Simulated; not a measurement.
Results of a calculation; reference values are marked as such.
Species: Cf. Configuration: [Rn] 5f10 7s1 6f1 (not the ground configuration). Level of theory: Dirac Kohn-Sham, LDA (Slater exchange, Perdew-Wang correlation), spin-unpolarised, spherical densities, point nucleus; open shells fill j = l - 1/2 first (a radial shooting solver on a logarithmic mesh with Libxc functionals).

Radial electron density D(r) = 4 pi r^2 rho(r):

| r (bohr) | D(r) (e/bohr) |
|---|---|
| 0.00107 | 36.04 |
| 0.001286 | 44.65 |
| 0.001533 | 54.36 |
| 0.001843 | 66.10 |
| 0.002216 | 79.40 |
| 0.002663 | 93.98 |
| 0.003201 | 109.3 |
| 0.003848 | 124.5 |
| 0.004625 | 138.4 |
| 0.00556 | 149.5 |
| 0.006683 | 156.4 |
| 0.008033 | 158.1 |
| 0.009579 | 154.8 |
| 0.01151 | 147.7 |
| 0.01384 | 140.3 |
| 0.01664 | 137.1 |
| 0.02 | 142.2 |
| 0.02404 | 156.7 |
| 0.02889 | 175.9 |
| 0.03473 | 190.3 |
| 0.04174 | 190.9 |
| 0.05018 | 176.8 |
| 0.06031 | 160.3 |
| 0.07192 | 158.0 |
| 0.08645 | 173.6 |
| 0.1039 | 189.3 |
| 0.1249 | 179.8 |
| 0.1501 | 146.8 |
| 0.1805 | 122.9 |
| 0.2169 | 128.8 |
| 0.2607 | 140.8 |
| 0.3134 | 124.8 |
| 0.3767 | 86.18 |
| 0.4492 | 57.89 |
| 0.54 | 49.02 |
| 0.6491 | 46.56 |
| 0.7802 | 38.65 |
| 0.9378 | 28.18 |
| 1.127 | 20.11 |
| 1.355 | 14.35 |
| 1.629 | 9.458 |
| 1.958 | 5.428 |
| 2.353 | 2.734 |
| 2.829 | 1.308 |
| 3.373 | 0.6738 |
| 4.054 | 0.3464 |
| 4.873 | 0.1602 |
| 5.858 | 0.06104 |
| 7.041 | 0.02464 |
| 8.464 | 0.02272 |
| 10.17 | 0.03688 |
| 12.23 | 0.05841 |
| 14.7 | 0.07599 |
| 17.67 | 0.07348 |
| 21.07 | 0.04894 |
| 25.32 | 0.01960 |
| 30.44 | 0.004417 |
| 36.59 | 0.0005437 |

D(r) has 5 maxima, at r = 0.00778, 0.0382, 0.108, 0.263, 15.9 bohr, and minima at 0.0165, 0.0675, 0.189, 7.81 bohr, inside which lie 2.11, 10.82, 30.26, 97.02 electrons.

The calculation behind this took 0.23 s of wall time on one thread (processor not recorded).
